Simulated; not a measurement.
The gradient vanishes at this geometry of [BH3]+ (point group C2v).

```xyz
4

B     -0.2815     0.0000     0.0000
H      1.2164     0.0000     0.0000
H     -0.4674     1.1794     0.0000
H     -0.4674    -1.1794     0.0000
```
Charge +1, spin multiplicity 2.

**Question.** Is this stationary point a minimum or a saddle point for frozen-core MP2/cc-pVDZ, unrestricted as run? Give the evidence from the Hessian.

**Answer.** First-order saddle, 172i cm⁻¹. Vibrational wavenumbers (cm⁻¹): 172i, 971, 977, 1104, 2653, 2895. The lowest imaginary mode moves mainly H2, H3, H4. Stepping along it and relaxing lowers the energy by 2.99 kcal/mol: it rearranges (formed B1–H2), and the centre is planar with angles of 69°, 146° and 146° (that point against this one: B–H 1.18/1.28 against 1.19/1.50 Å; sorted bond angles differing by up to 47°, perhaps another electronic state), and the point group is then C2v (minimum). At the final point <S²> of the reference = 0.76.
